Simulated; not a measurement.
All-electron atom: Lr LXX in [Ar] 3d10 4s2 4p4. Method: scalar-relativistic Kohn-Sham, LDA (Slater exchange, Perdew-Wang correlation), spin-polarised, spherical densities, point nucleus; open shells are filled with parallel spins first (spin-orbit coupling, left out, can overturn this in heavy ions); computed with a radial shooting solver on a logarithmic mesh with Libxc functionals. Some entries of the table are withheld. Estimate them.

orbital,occ.,eigenvalue (hartree),<1/r> (bohr^-1)
1s up,1,-5835.262,154.7
1s down,1,-5835.120,154.7
2s up,1,-1274.579,36.49
2s down,1,-1274.490,36.49
2p up,3,-1041.026,28.03
2p down,3,-1040.911,28.02
3s up,1,-447.8428,13.44
3s down,1,-447.7216,13.44
3p up,3,-383.8116,11.13
3p down,3,-383.6762,11.13
3d up,5,-340.4576,10.17
3d down,5,-340.3344,10.17
4s up,1,(1),6.502
4s down,1,(2),6.506
4p up,3,-193.9960,5.646
4p down,1,-193.5377,5.647
4d up,0,-176.7174,(3)
4d down,0,-176.2795,(4)
5s up,0,(5),3.813
5s down,0,(6),3.806

Answer. 
(1) 4s up eigenvalue (hartree): -217.7683
(2) 4s down eigenvalue (hartree): -217.3185
(3) 4d up <1/r> (bohr^-1): 5.225
(4) 4d down <1/r> (bohr^-1): 5.227
(5) 5s up eigenvalue (hartree): -128.1019
(6) 5s down eigenvalue (hartree): -127.8627

Run time: the run behind this took 0.22 s of wall time on one thread (processor not recorded).
